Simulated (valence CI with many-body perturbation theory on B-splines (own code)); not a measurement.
Values are calculated unless marked as measured or tabulated.
## Sensitivity of CI+MBPT for Er³⁷⁺

Method: valence CI with perturbative core correlation (CI+MBPT): three valence electrons over a frozen Dirac-Fock core [Ar] 3d10, radial functions for each j: 6 s, 6 p, 5 d, 3 f, 1 g, with the one-electron correlation potential Σ1, the two-electron term Σ2, the three-electron term Σ3, Breit, model QED; selected CI, second order for the rest, scaled by the run's own slope (own B-spline code, finite nucleus).

The last digits are not significant, and no measured levels were compared; by estimate large intervals hold to a few tenths of a per cent, small ones and those within an open d or f shell to about a per cent.

The reference run has the lowest level (4s^2 4p1/2) J=1/2 and an ionisation energy of 1679.61 eV. Its largest variational space holds 2818 state functions.

Levels are named by their leading jj configuration (3d3/2^4 stands for four electrons in 3d with j = 3/2), which in mixed levels can hold well under half, so a name can repeat and another be missing. Letters in brackets count levels of one name in rising energy.

Changed runs:
A. size limit of the variational space 10000 → 6000; hole-hole ladder in Σ2 on → off
B. box radius (bohr) 3.016 → 1.91
C. scale of Σ2 1 → 0.5
D. Davidson tolerance 2e-05 → 0.03 (bad on purpose)

Excitation energies of the reference run in cm⁻¹, and shifts in cm⁻¹:

| Level | Reference | A | B | C | D |
| --- | --- | --- | --- | --- | --- |
| (4s^2 4p3/2) J=3/2 | 502790 | -12 | +0.7 | -347 | +0.6 |
| (4s 4p1/2^2) J=1/2 | 659557 | -14 | +0.8 | -539 | +0.4 |
| (4s 4p1/2 4p3/2) J=3/2 [a] | 1073700 | -93 | +1.8 | -2249 | -0.1 |
| (4s 4p1/2 4p3/2) J=5/2 | 1131800 | -47 | +1.6 | -1357 | -0.1 |
| (4s 4p1/2 4p3/2) J=3/2 [b] | 1216180 | +7.6 | +1.4 | +483 | 0 |
| (4s 4p1/2 4p3/2) J=1/2 | 1238700 | +31 | +1.3 | +2558 | +1.1 |
| (4s 4p3/2^2) J=5/2 | 1590630 | -75 | +2.3 | -2163 | -0.1 |
| (4s^2 4d3/2) J=3/2 | 1619580 | +8.3 | +1.9 | +2451 | -0.1 |
| (4s 4p3/2^2) J=1/2 | 1741960 | +70 | +1.9 | +770 | -0.1 |
| (4s^2 4d5/2) J=5/2 | 1757470 | +20 | +2.1 | +3062 | -0.1 |
| (4s 4p3/2^2) J=3/2 | 1774880 | +46 | +1.9 | +3149 | 0 |
| (4p1/2^2 4p3/2) J=3/2 | 1884060 | +20 | +2.1 | +1290 | -0.1 |
| Ionisation energy (eV) | 1679.61 | -0.016 | +0.00069 | +0.06 | 0 |

Timing: 4 timed runs behind this needed 34 to 38 s of wall time each, on one thread of Arm Neoverse N1. The hosts were shared with other jobs.
